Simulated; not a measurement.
The osmium ion Os+, 75 electrons, occupied as [Xe] 4f14 5d6 6s1 (the NIST ground configuration).

Method: Dirac Kohn-Sham, PBE, spin-unpolarised, spherical densities, finite nucleus; open shells fill j = l - 1/2 first; Fermi nuclear charge, rms radius 5.4126 fm; computed with a radial shooting solver on a logarithmic mesh with Libxc functionals.

Energy parts (eV):
| part | energy |
|---|---|
| total | -470167.13 |
| kinetic | 533417.77 |
| electron-nucleus | -1177277.64 |
| Hartree | 182961.44 |
| exchange-correlation | -9268.70 |

Orbitals (lengths in bohr, moments of r in powers of bohr; r(max) is where P^2 peaks):
\begin{tabular}{lrrrr}
orbital & occ. & eigenvalue (eV) & <r> & r(max) \\ \hline
1s1/2 & 2 & -73742.98 & 0.01774 & 0.01103 \\
2s1/2 & 2 & -12840.67 & 0.07427 & 0.06360 \\
2p1/2 & 2 & -12296.99 & 0.06130 & 0.04710 \\
2p3/2 & 4 & -10765.84 & 0.06950 & 0.05415 \\
3s1/2 & 2 & -2993.836 & 0.1934 & 0.1790 \\
3p1/2 & 2 & -2749.982 & 0.1835 & 0.1674 \\
3p3/2 & 4 & -2416.087 & 0.1986 & 0.1818 \\
3d3/2 & 4 & -2006.617 & 0.1734 & 0.1421 \\
3d5/2 & 6 & -1934.289 & 0.1781 & 0.1461 \\
4s1/2 & 2 & -637.7527 & 0.4318 & 0.4053 \\
4p1/2 & 2 & -535.2983 & 0.4357 & 0.4044 \\
4p3/2 & 4 & -456.8750 & 0.4693 & 0.4344 \\
4d3/2 & 4 & -288.5400 & 0.4825 & 0.4295 \\
4d5/2 & 6 & -274.0128 & 0.4938 & 0.4389 \\
5s1/2 & 2 & -98.9755 & 1.008 & 0.9150 \\
5p1/2 & 2 & -67.4278 & 1.101 & 0.9751 \\
4f5/2 & 6 & -61.0233 & 0.5527 & 0.4033 \\
4f7/2 & 8 & -58.2186 & 0.5609 & 0.4081 \\
5p3/2 & 4 & -55.2373 & 1.202 & 1.057 \\
5d3/2 & 4 & -14.5995 & 1.724 & 1.332 \\
5d5/2 & 2 & -13.5189 & 1.792 & 1.375 \\
6s1/2 & 1 & -13.0592 & 2.790 & 2.404 \\
6p1/2 & 0 & -7.7402 & 3.508 & 2.944 \\
6p3/2 & 0 & -6.8173 & 3.837 & 3.243 \\
\end{tabular}

The highest occupied level is 6s1/2 at -13.059 eV. Summed over all electrons, <r^2> = 52.89 bohr^2, which gives a Langevin (diamagnetic) susceptibility term of -41.9 x 10^-6 cm^3/mol.

Run time: the run behind this took 0.26 s (wall time) on one thread (processor not recorded).
